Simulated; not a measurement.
The hassium ion Hs4+, configuration [Rn] 5f14 6d4 (the NIST ground configuration).

Calculated with a radial shooting solver on a logarithmic mesh with Libxc functionals: scalar-relativistic Kohn-Sham, PBE, spin-polarised, spherical densities, finite nucleus; open shells are filled with parallel spins first (spin-orbit coupling, left out, can overturn this in heavy ions); Fermi nuclear charge, rms radius 5.97 fm (estimated from 0.836 A^(1/3) + 0.57 fm).

Energy parts (eV):
part                       energy
total                 -1157075.68
kinetic                1486048.81
electron-nucleus      -3038626.37
Hartree                 412783.96
exchange-correlation    -17282.09

Orbitals (lengths in bohr, moments of r in powers of bohr):
orbital  occ.  eigenvalue (eV)       <r^4>   <1/r>      <r^2>
1s down     1        -174168.2   7.843e-08   170.6  0.0001598
1s up       1        -174168.1   7.843e-08   170.6  0.0001598
2s up       1        -34860.27   9.793e-06   40.31   0.002334
2s down     1        -34860.14   9.793e-06   40.31   0.002334
2p up       3        -26871.34  0.00001107   29.84   0.002340
2p down     3        -26871.21  0.00001107   29.84   0.002340
3s up       1        -9272.939   0.0003466   14.50    0.01511
3s down     1        -9272.895   0.0003466   14.50    0.01511
3p up       3        -7128.830   0.0004873   11.65    0.01764
3p down     3        -7128.785   0.0004873   11.65    0.01764
3d up       5        -5722.329   0.0003890   10.56    0.01498
3d down     5        -5722.239   0.0003890   10.56    0.01498
4s up       1        -2618.564    0.006529   6.352    0.06771
4s down     1        -2618.458    0.006529   6.352    0.06771
4p up       3        -1923.536     0.01018   5.268    0.08396
4p down     3        -1923.442     0.01018   5.268    0.08395
4d up       5        -1387.722     0.01240   4.727    0.09054
4d down     5        -1387.609     0.01240   4.727    0.09053
4f up       7        -874.9894     0.01162   4.376    0.08286
4f down     7        -874.8818     0.01162   4.376    0.08286
5s up       1        -681.0860     0.09794   2.989     0.2656
5s down     1        -680.8239     0.09797   2.989     0.2657
5p up       3        -452.6296      0.1747   2.477     0.3519
5p down     3        -452.4071      0.1747   2.477     0.3520
5d up       5        -261.4048      0.3120   2.104     0.4596
5d down     5        -261.1890      0.3106   2.105     0.4590
6s up       1        -147.9739       1.932   1.318      1.171
6s down     1        -146.7626       1.878   1.328      1.155
6p up       3         -90.3775       4.814   1.018      1.827
6p down     3         -88.0468       4.664   1.031      1.796
5f up       7         -86.1492      0.9956   1.628     0.7532
5f down     7         -85.5929      0.9513   1.637     0.7403
6d up       4         -45.5214       18.26  0.7220      3.464
6d down     0         -42.3939       18.77  0.7237      3.491

The highest occupied level is 6d up at -45.521 eV. Summed over all electrons, <r^2> = 47.75 bohr^2, which gives a Langevin (diamagnetic) susceptibility term of -37.8 x 10^-6 cm^3/mol. The spin density at the nucleus is -164.8 e/bohr^3 (1s -0.7, 2s -9.8, 3s 3.5, 4s 6.0, 5s 1.2, 6s -165.0). The electron density at the nucleus is 2.821e+07 e/bohr^3 (large components only). For comparison, the ionisation energy in NIST's Atomic Spectra Database is 51.2 eV (semi-empirical). In exact Kohn-Sham theory the highest level is minus the ionisation energy, but local and semilocal functionals leave it too shallow, through self-interaction and a potential that decays too fast; potentials with the right tail come closer. Spin moment in Bohr magnetons: 4.

Time and hardware: the calculation behind this took 0.61 s of wall time on one thread (processor not recorded).
